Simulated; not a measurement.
Results of a calculation; reference values are marked as such.
Q: These are the eigenvalues of the occupied orbitals of an atom or ion with whole-number occupations (eV). Code: a radial shooting solver on a logarithmic mesh with Libxc functionals. Model: Dirac Kohn-Sham, LB94 model potential, spin-unpolarised, spherical densities, finite nucleus; Fermi nuclear charge, rms radius of each element as measured or else 0.836 A^(1/3) + 0.57 fm.

orbital  eigenvalue
1s1/2     -116523.6
2s1/2     -22212.67
2p1/2     -21477.80
2p3/2     -17622.66
3s1/2     -5998.585
3p1/2     -5655.782
3p3/2     -4767.172
3d3/2     -4211.325
3d5/2     -4030.536
4s1/2     -1901.520
4p1/2     -1745.729
4p3/2     -1513.417
4d3/2     -1261.039
4d5/2     -1217.900
4f5/2     -886.7536
4f7/2     -875.2552
5s1/2     -787.4429
5p1/2     -723.7326
5p3/2     -659.0717
5d3/2     -560.0258

Which element is it, and in what charge state? The configuration may be excited. Open shells, if any, fill j = l - 1/2 first.

A: Z = 92, uranium, charge +22: U22+ in [Xe] 4f14 5d2. The list shows which subshells hold electrons but not how many an open one holds; the 1s level, -4282.2 hartree, gives Z - s = 92.5 by -(Z - s)^2/2, which with screening and relativity narrows Z to a few neighbours, and the depths of the outer levels then fix element, charge and occupations together.

The run behind this took 0.33 s (wall time) on one thread (processor not recorded).
